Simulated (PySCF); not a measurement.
# Ionising AtPb

PBE0; basis At def2-SVP with ECP60, Pb def2-SVP with ECP60; scalar-relativistic core potentials; PySCF 2.14. Neutral (UKS): doublet (π ↑), Re = 2.903 Å, ωe = 140 cm⁻¹, De = 2.75 eV, HOMO -4.78 eV, LUMO -3.14 eV.

AtPb⁺ (UKS): singlet (closed shell), Re = 2.775 Å, ωe = 173 cm⁻¹. The energies at the minima are -455.40533 hartree for AtPb and -455.16240 for AtPb⁺.

Question: Work out the adiabatic ionisation energy, without and with harmonic zero-point energies (1 hartree = 27.2114 eV, 1 eV = 8065.5 cm⁻¹), and the change of the bond length.

Answer: At PBE0: 0.24293 hartree = 6.610 eV between the minima; the zero-point term (173.0 − 140.0)/2 cm⁻¹ = +0.002 eV makes it 6.613 eV. Re changes by -12.8 pm against the neutral. The electron leaves a π orbital, and the shorter bond of the ion fits an antibonding orbital, or a change in how ionic the bond is.

These are scalar-relativistic numbers at best; spin–orbit coupling would shift them, the dissociation energy most. States were picked by a PBE0 search and need not be the measured ground states.
